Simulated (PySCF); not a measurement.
Positional isomers: silole chloro. Isolated molecules, 0 K electronic values unless said otherwise. Strings in code marks are SMILES.

The four lowest singlet excitations (Tamm–Dancoff). The numbers are results of PBE-D3(BJ)/def2-TZVP // B3LYP-D3(BJ)/def2-TZVP (PySCF), not measurements. Excitations are Tamm–Dancoff values on a coarser integration grid. The basis has no diffuse functions, so Rydberg states are missing or too high.

| state | energy (eV) | wavelength (nm) | oscillator strength |
|---|---|---|---|
| S1 | 4.30 | 288 | 0.048 |
| S2 | 4.77 | 260 | 0.001 |
| S3 | 5.33 | 233 | 0.108 |
| S4 | 5.51 | 225 | 0.003 |

Task: Say which member gives these states.
A) `Cl[SiH]1C=CC=C1`
B) `ClC1=CC=C[SiH2]1`
C) `ClC1=C[SiH2]C=C1`

Result: C, `ClC1=C[SiH2]C=C1`
